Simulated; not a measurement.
CH7BSSi can be A, `CSB[SiH3]`, or B, `B[SiH](C)S`.

Calculated with an electronic-structure code (gas phase, PBE0-D4/def2-TZVP geometries, no zero-point term in ΔE). CCSD(T)/CBS is the MP2 limit (def2-TZVPP, def2-QZVPP) plus CCSD(T) − MP2 in def2-TZVPP, frozen cores. Functionals use def2-TZVPP. B3LYP here is the variant with VWN-RPA as its local correlation; programs differ in this. One conformer a species, not always the lowest.

Question: Which is lower in electronic energy at CCSD(T)/CBS, and by how much? (An estimate is asked.)

Answer: the program gave: A, by 2.0 kcal/mol.

Question: Give E(B) − E(A) in kcal/mol with B3LYP-D4, MP2/def2-TZVPP, B3LYP, ωB97M-V, LDA (SPW92), BLYP-D4, r2SCAN-D4. (An estimate is asked.)

Answer: Computed: B3LYP-D4 3.1, MP2/def2-TZVPP 2.2, B3LYP 3.6, ωB97M-V 1.8, LDA (SPW92) 7.8, BLYP-D4 4.7, r2SCAN-D4 3.6. None reverses the order clearly.

Question: Does the order hold for the free energy at 298.15 K (harmonic terms from PBE0-D4)? (An estimate is asked.)

Answer: the program gave: Yes: G(B) − G(A) = +1.3 kcal/mol, for one conformer each.

Largest T1 diagnostic: 0.015.

From r2SCAN to r2SCAN0 (25 % exact exchange), in def2-TZVPP and without D4, E(B) − E(A) moves by −1.2 kcal/mol. In def2-TZVPP, CCSD(T) changes the Hartree–Fock value by +4.2 kcal/mol (the triples alone add +1.3 kcal/mol) and MP2 changes it by +3.8 kcal/mol.

Wall-clock times of runs on species here (11 atoms): BLYP-D4/def2-TZVPP single point (2 runs), 2.5 to 5.5 s each; B3LYP-D4/def2-TZVPP single point (2 runs), 7.5 to 13 s each; MP2/def2-QZVPP single point (2 runs), 31 to 56 s each; CCSD(T)/def2-TZVPP single point (2 runs), 8.9 to 13 min each. They ran on 2 threads of Arm Neoverse N1 or Arm Neoverse V2. The hosts were shared, and the program was a development build.
